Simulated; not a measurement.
Polarisabilities and homonuclear dispersion coefficients (atomic units). Method: scalar-relativistic Kohn-Sham, PBE, spin-polarised, spherical densities, finite nucleus; open shells are filled with parallel spins first (spin-orbit coupling, left out, can overturn this in heavy ions); Fermi nuclear charge, rms radius of each element as measured or else 0.836 A^(1/3) + 0.57 fm; computed with a radial shooting solver on a logarithmic mesh with Libxc functionals. Response by self-consistent Sternheimer equations with the Hartree and adiabatic LDA kernel, the relativistic mass of each level held fixed and spin-orbit coupling left out. For heavy and open-shell atoms this level of theory can miss by tens of per cent. "Uncoupled" leaves out the induced potential. Quadrupole and octupole values are given only where no p, d or f shell is open.

species,configuration,alpha1 (bohr^3),"alpha1, uncoupled",alpha2 (bohr^5),alpha3 (bohr^7),C6,C8,recommended alpha1
Pt+,[Xe] 4f14 5d9,16.32,27.85,-,-,122.5,-,-
Xe,[Xe],28.92,47.66,233.6,3992,308.0,12930,27.32 +/- 0.2
Bk,[Rn] 5f9 7s2,133.0,251.3,-,-,1988,-,125 +/- 25
Sc,[Ar] 3d1 4s2,118.8,229.4,-,-,1468,-,97 +/- 10
Xe+,[Kr] 4d10 5s2 5p5,18.31,30.46,-,-,159.4,-,-
Lu,[Xe] 4f14 5d1 6s2,149.9,320.7,-,-,1679,-,137 +/- 7
Os,[Xe] 4f14 5d6 6s2,53.66,108.7,-,-,603.5,-,57 +/- 3

Recommended values: Schwerdtfeger and Nagle, table of static dipole polarisabilities (2023 update), measured or computed.

Cost: 7 timed runs behind this took 0.8 to 5.5 s of wall time each (median 2 s), on one thread (processor not recorded).
